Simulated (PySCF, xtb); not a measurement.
Al(F)2(Cl)(NH3) (AlClF2H3N), SMILES N.[F][Al]([F])[Cl] (of its parts, which are bonded in the computed structure), neutral, multiplicity 1.

xtb 6.7.1 with GFN2-xTB at its own geometry gives an orbital gap of 7.51 eV and a dipole moment of 6.22 D.

Coordinates come from a B3LYP-D3(BJ)/def2-SVP optimisation.

Q: What does B3LYP/def2-TZVP (PySCF) give? (Estimate from the structure and the level; the computed values follow.)

A: gap 7.63 eV (levels -8.53 and -0.90 eV), dipole 6.29 D.
